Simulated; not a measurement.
U V, 88 electrons, occupied as [Rn] 5f2 (the NIST ground configuration). All-electron calculation, scalar-relativistic Kohn-Sham, PBE, spin-polarised, spherical densities, finite nucleus; open shells are filled with parallel spins first (spin-orbit coupling, left out, can overturn this in heavy ions); Fermi nuclear charge, rms radius 5.8571 fm. Program: a radial shooting solver on a logarithmic mesh with Libxc functionals.

Unscreened Slater integrals over Kohn-Sham orbitals (cm^-1). They are taken over the spin-up orbitals.

F0(5f,5f): 150700
F2(5f,5f): 75607
F4(5f,5f): 49364
F6(5f,5f): 36207
F0(5f,6p): 126470
F2(5f,6p): 58926
G2(5f,6p): 40915
G4(5f,6p): 30224
F0(5f,6s): 141960
G3(5f,6s): 47378
F0(5f,5d): 176870
F2(5f,5d): 83104
F4(5f,5d): 53141
G1(5f,5d): 97383
G3(5f,5d): 60082
G5(5f,5d): 42831
F0(6p,6p): 114450
F2(6p,6p): 63092
F0(6p,6s): 123640
G1(6p,6s): 78216
F0(6p,5d): 138520
F2(6p,5d): 47671
G1(6p,5d): 14380
G3(6p,5d): 13780
F0(6s,6s): 136810
F0(6s,5d): 160370
G2(6s,5d): 28300
F0(5d,5d): 224080
F2(5d,5d): 118940
F4(5d,5d): 81039

Derived for the open shells (J is the average intra-shell exchange parameter used in DFT+U). 5f: F4/F2 = 0.653, F6/F2 = 0.479, J = (286 F2 + 195 F4 + 250 F6)/6435 = 6263 cm^-1.

Cost: the run behind this needed 0.34 s on one thread (processor not recorded).
